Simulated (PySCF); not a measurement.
## Dipole response of At²⁺ (astatine, charge +2)

[Xe] 4f14 5d10 6s2 6p3, high-spin 4S determinant. Calculation: PySCF 2.14, in aug-cc-pwCVTZ-DK3; the spin-free X2C one-electron Hamiltonian (Gaussian nucleus). Coupled (time-dependent) response in atomic units; α is the mean over directions.

```json
{"method": "r2SCANh", "mean α (bohr³)": "15.76", "C₆ (like pair)": "134.2", "S(−4)": "40.13"}
```

S(−4) is the Cauchy moment in α(ω) = α(0) + S(−4) ω² + …

α(iu) at r2SCANh:

```csv
u (hartree),α(iu) (bohr³)
0,15.76
0.0500,15.66
0.100,15.37
0.200,14.33
0.300,12.92
0.500,10.01
0.750,7.234
1.00,5.439
1.50,3.472
2.00,2.471
3.00,1.474
5.00,0.7031
```

For an ion, C₆ is the dispersion term alone; charge-induced terms of lower order in 1/R come first.

Spin-orbit coupling, which splits the p, d and f shells strongly at this Z, is absent. Spin-orbit coupling is strong in this species (close to jj coupling), so the high-spin LS determinant is a model state, not a physical level.
